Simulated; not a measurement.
Geometry (Å), basis def2-QZVPP:
```xyz
5

Zn    -0.16805     0.59617    -0.08592
O      1.09996    -0.82005    -0.68159
H      1.75865    -1.09175    -0.02564
O     -0.67811    -1.10551     0.81545
H     -0.09183    -1.38883     1.53236
```

Output of a run of the program:

```
Functional definition: PBE
integrals: 0.92 GiB planned
1782 factors; integrals over basis functions are off by at most 9.5e-4 eV
mean field: 1.69 GiB planned
mean field evaluation 1: about -52499.7965 eV, gradient 1.1e2 eV
mean field evaluation 2: about -52499.7955 eV, gradient 1.1e2 eV
mean field evaluation 4: about -52529.4771 eV, gradient 6.4e1 eV
mean field evaluation 8: about -52536.0575 eV, gradient 2.4e0 eV
mean field evaluation 16: about -52536.0723 eV, gradient 1.3e-3 eV
mean field evaluation 32: about -52534.6660 eV, gradient 8.3e0 eV
mean field evaluation 64: about -52533.8920 eV, gradient 6.4e0 eV
mean field -52536.07234160 eV, -1930.6650483251 hartree, gradient 1.9e-6 eV, S^2 2.005554; 3 other end points of the search recorded, 0 dependent functions left out
11 core orbitals not correlated
reference -52481.02406818 eV, -1928.6420615899 hartree; 14, 12 occupied and 249, 251 virtual orbitals, 1782 factors
Total energy: -52522.05561239 eV, -1930.1499430272 hartree
```

Question: Write an input that produces this run.

Answer: Several could match; the one computed here: 
Input:
```yaml
crystal:
  periodic: [false, false, false]
  atoms:
    - {symbol: Zn, position_ang: [-0.16805243, 0.59616995, -0.08592024]}
    - {symbol: O, position_ang: [1.09995770, -0.82005192, -0.68158965]}
    - {symbol: H, position_ang: [1.75864739, -1.09174877, -0.02564343]}
    - {symbol: O, position_ang: [-0.67811345, -1.10551258, 0.81545117]}
    - {symbol: H, position_ang: [-0.09182857, -1.38883368, 1.53235836]}
basis:
  gaussian:
    orbitals: def2-QZVPP.json
hamiltonian:
  xc: pbe
magnetization: {spin_polarized: true, initial_magnetization: 2}
correlation: {method: rpa, electrons: outside_noble_gas}
```
A basis named .json is the Basis Set Exchange file of that set.

The spin state was set by rule; other spins were not relaxed.
